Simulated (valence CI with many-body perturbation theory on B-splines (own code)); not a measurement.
## No¹⁹⁺: calculated level list

Level of theory: relativistic CI+MBPT: five valence electrons over a frozen Dirac-Fock core [Xe] 4f14 5d10, radial functions for each j: 7 s, 7 p, 7 d, 7 f, 4 g, 2 h, with the one-electron correlation potential Σ1, the two-electron term Σ2, the three-electron term Σ3, Breit, model QED; selected CI, second order for the rest, scaled by the run's own slope (own B-spline code, finite nucleus).

No measured spectrum was set against this ion. As an estimate, terms of the open shell hold to a few per cent of their energy, and close levels can change places; configurations with another count of f electrons can be misplaced by thousands of cm⁻¹. Core correlation moves these levels by up to 21000 cm⁻¹, and in measured spectra 5 to 20 % of such shifts remained as error; rates that hang on mixing are uncertain with them. Among the levels kept, up to 570 cm⁻¹ of a level comes from second order outside the variational space, and about a tenth of that is noise between levels of different J, which matters for small intervals. Only levels of the ground parity were solved; by the run's estimate the other parity begins above the list, which can be wrong where configurations are misplaced.

Levels 1 to 45 of 47, with energies above the lowest level, (5f5/2^3 6s^2) J=9/2. "Leading %" is the weight of the configuration and term that name the level; weights of strongly mixed levels are sums over their largest components and can fall short. In the jj column 3d3/2^4 stands for four electrons in 3d with j = 3/2. Lifetimes count E1, E2, E3, M1 and M2 decay at the calculated energies, and are blank where another channel may lead or the interval is too uncertain; long ones can be off by a factor of two.

| No. | Configuration | Term | J | E (cm⁻¹) | Leading % | Lifetime | Second component | Leading jj |
| --- | --- | --- | --- | --- | --- | --- | --- | --- |
| 1 | 5f3.6s2 | 4I° | 9/2 | 0.0 | 69 |  | 25 % 5f3.6s2 2H° | 5f5/2^3 6s^2 (92 %) |
| 2 | 5f3.6s2 | 4F° | 3/2 | 18138 | 40 |  | 37 % 5f3.6s2 2D° | 5f5/2^3 6s^2 (90 %) |
| 3 | 5f3.6s2 | 4I° | 11/2 | 24638 | 90 | 2.00 ms | 8 % 5f3.6s2 2H° | 5f5/2^2 5f7/2 6s^2 (96 %) |
| 4 | 5f3.6s2 | 4G° | 5/2 | 30651 | 50 | 182 ms | 24 % 5f3.6s2 2F° | 5f5/2^3 6s^2 (84 %) |
| 5 | 5f3.6s2 | 2G° | 9/2 | 36596 | 34 | 2.59 ms | 23 % 5f3.6s2 2H° | 5f5/2^2 5f7/2 6s^2 (90 %) |
| 6 | 5f3.6s2 | 4I° | 13/2 | 39922 | 64 | 9.66 ms | 30 % 5f3.6s2 2K° | 5f5/2^2 5f7/2 6s^2 (71 %) |
| 7 | 5f3.6s2 | 4S° | 3/2 | 41492 | 43 | 4.62 ms | 27 % 5f3.6s2 4F° | 5f5/2^2 5f7/2 6s^2 (94 %) |
| 8 | 5f3.6s2 | 4F° | 5/2 | 42158 | 63 | 3.94 ms | 19 % 5f3.6s2 4G° | 5f5/2^2 5f7/2 6s^2 (94 %) |
| 9 | 5f3.6s2 | 2G° | 7/2 | 44127 | 49 | 12.1 ms | 30 % 5f3.6s2 4F° | 5f5/2^2 5f7/2 6s^2 (95 %) |
| 10 | 5f3.6s2 | 2K° | 15/2 | 50710 | 41 | 48.8 ms | 36 % 5f3.6s2 4I° | 5f5/2^2 5f7/2 6s^2 (72 %) |
| 11 | 5f3.6s2 | 4G° | 7/2 | 51130 | 62 | 3.55 ms | 25 % 5f3.6s2 4F° | 5f5/2^2 5f7/2 6s^2 (89 %) |
| 12 | 5f3.6s2 | 2H° | 11/2 | 57883 | 42 | 10.9 ms | 31 % 5f3.6s2 2I° | 5f5/2^2 5f7/2 6s^2 (80 %) |
| 13 | 5f3.6s2 | 4D° | 3/2 | 58368 | 41 | 5.25 ms | 31 % 5f3.6s2 2D° | 5f5/2^2 5f7/2 6s^2 (83 %) |
| 14 | 5f3.6s2 | 4D° | 1/2 | 58810 | 53 | 2.90 ms | 45 % 5f3.6s2 2P° | 5f5/2^2 5f7/2 6s^2 (95 %) |
| 15 | 5f3.6s2 | 4D° | 5/2 | 58901 | 39 | 3.00 ms | 35 % 5f3.6s2 2D° | 5f5/2^2 5f7/2 6s^2 (89 %) |
| 16 | 5f3.6s2 | 4F° | 9/2 | 61208 | 38 | 6.39 ms | 24 % 5f3.6s2 2H° | 5f5/2^2 5f7/2 6s^2 (52 %) |
| 17 | 5f3.6s2 | 2K° | 13/2 | 61290 | 58 | 1.19 ms | 35 % 5f3.6s2 4I° | 5f5/2 5f7/2^2 6s^2 (74 %) |
| 18 | 5f3.6s2 | 4G° | 9/2 | 69867 | 45 | 1.34 ms | 35 % 5f3.6s2 2H° | 5f5/2 5f7/2^2 6s^2 (84 %) |
| 19 | 5f3.6s2 | 2G° | 7/2 | 71569 | 46 | 1.48 ms | 40 % 5f3.6s2 4F° | 5f5/2 5f7/2^2 6s^2 (94 %) |
| 20 | 5f3.6s2 | 2L° | 15/2 | 71799 | 52 | 2.35 ms | 45 % 5f3.6s2 4I° | 5f5/2 5f7/2^2 6s^2 (53 %) |
| 21 | 5f3.6s2 | 2H° | 11/2 | 74181 | 70 | 2.21 ms | 17 % 5f3.6s2 2I° | 5f5/2 5f7/2^2 6s^2 (76 %) |
| 22 | 5f3.6s2 | 2D° | 3/2 | 74267 | 32 | 1.40 ms | 30 % 5f3.6s2 4S° | 5f5/2 5f7/2^2 6s^2 (87 %) |
| 23 | 5f3.6s2 | 2D° | 5/2 | 80430 | 72 | 1.97 ms | 16 % 5f3.6s2 4F° | 5f5/2 5f7/2^2 6s^2 (92 %) |
| 24 | 5f3.6s2 | 2H° | 9/2 | 82592 | 34 | 2.80 ms | 22 % 5f2.6s2.6p 4I° | 5f5/2 5f7/2^2 6s^2 (48 %) |
| 25 | 5f3.6s2 | 2P° | 1/2 | 84566 | 52 | 2.42 ms | 44 % 5f3.6s2 4D° | 5f5/2 5f7/2^2 6s^2 (93 %) |
| 26 | 5f3.6s2 | 4G° | 11/2 | 85078 | 48 | 2.53 ms | 28 % 5f3.6s2 2I° | 5f5/2 5f7/2^2 6s^2 (87 %) |
| 27 | 5f3.6s2 | 4D° | 7/2 | 85389 | 79 | 3.56 ms | 11 % 5f3.6s2 2F° | 5f5/2 5f7/2^2 6s^2 (55 %) |
| 28 | 5f2.6s2.6p | 4I° | 9/2 | 86576 | 34 | 3.96 ms | 23 % 5f3.6s2 2H° | 5f5/2^2 6s^2 6p1/2 (61 %) |
| 29 | 5f3.6s2 | 2I° | 13/2 | 88833 | 86 | 3.34 ms | 11 % 5f3.6s2 2K° | 5f5/2 5f7/2^2 6s^2 (95 %) |
| 30 | 5f3.6s2 | 2D° | 3/2 | 90015 | 39 | 1.14 ms | 35 % 5f3.6s2 4D° | 5f5/2 5f7/2^2 6s^2 (85 %) |
| 31 | 5f3.6s2 | 2L° | 17/2 | 92589 | 99 | 3.85 ms |  | 5f5/2 5f7/2^2 6s^2 (99 %) |
| 32 | 5f3.6s2 | 2F° | 5/2 | 94353 | 36 | 994 μs | 26 % 5f3.6s2 4D° | 5f5/2 5f7/2^2 6s^2 (74 %) |
| 33 | 5f2.6s2.6p | 2G° | 7/2 | 98956 | 36 | 4.90 ms | 32 % 5f2.6s2.6p 4H° | 5f5/2^2 6s^2 6p1/2 (86 %) |
| 34 | 5f3.6s2 | 2K° | 15/2 | 99834 | 56 | 1.01 ms | 26 % 5f3.6s2 2L° | 5f7/2^3 6s^2 (75 %) |
| 35 | 5f3.6s2 | 2G° | 9/2 | 100560 | 59 | 1.20 ms | 17 % 5f3.6s2 4F° | 5f7/2^3 6s^2 (71 %) |
| 36 | 5f2.6s2.6p | 4G° | 5/2 | 101230 | 45 | 1.97 ms | 24 % 5f2.6s2.6p 2F° | 5f5/2^2 6s^2 6p1/2 (71 %) |
| 37 | 5f3.6s2 | 2F° | 7/2 | 110020 | 52 | 2.25 ms | 35 % 5f3.6s2 2G° | 5f5/2^2 5f7/2 6s^2 (46 %) |
| 38 | 5f2.6s2.6p | 4F° | 3/2 | 110900 | 28 | 2.68 ms | 26 % 5f2.6s2.6p 2D° | 5f5/2^2 6s^2 6p1/2 (69 %) |
| 39 | 5f3.6s2 | 2D° | 3/2 | 113100 | 41 | 949 μs | 27 % 5f3.6s2 2P° | 5f7/2^3 6s^2 (73 %) |
| 40 | 5f3.6s2 | 2H° | 11/2 | 113270 | 53 | 937 μs | 24 % 5f3.6s2 4G° | 5f7/2^3 6s^2 (84 %) |
| 41 | 5f3.6s2 | 2F° | 7/2 | 114000 | 41 | 1.91 ms | 35 % 5f3.6s2 2G° | 5f5/2 5f7/2^2 6s^2 (72 %) |
| 42 | 5f3.6s2 | 2G° | 9/2 | 114130 | 68 | 1.71 ms | 21 % 5f3.6s2 2H° | 5f5/2 5f7/2^2 6s^2 (67 %) |
| 43 | 5f3.6s2 | 2D° | 5/2 | 119450 | 47 | 981 μs | 18 % 5f3.6s2 2F° | 5f7/2^3 6s^2 (60 %) |
| 44 | 5f2.6s2.6p | 4I° | 11/2 | 121070 | 51 | 875 μs | 17 % 5f2.6s2.6p 2I° | 5f5/2 5f7/2 6s^2 6p1/2 (97 %) |
| 45 | 5f2.6s2.6p | 4H° | 9/2 | 121410 | 26 | 2.48 ms | 26 % 5f2.6s2.6p 2G° | 5f5/2 5f7/2 6s^2 6p1/2 (96 %) |

Where two levels of one J and parity lie close, their mixing, g and order are uncertain.

The ionisation energy to 5f2.6s2 3H_4 of the next ion comes out as 403.89 eV (NIST: 422 ± 21 eV (theoretical)). All 47 levels together are meant to be complete up to 129720 cm⁻¹.

The run behind this needed 15 min of wall time on one thread of Intel Xeon at 2.3 GHz. The host was shared with other jobs.
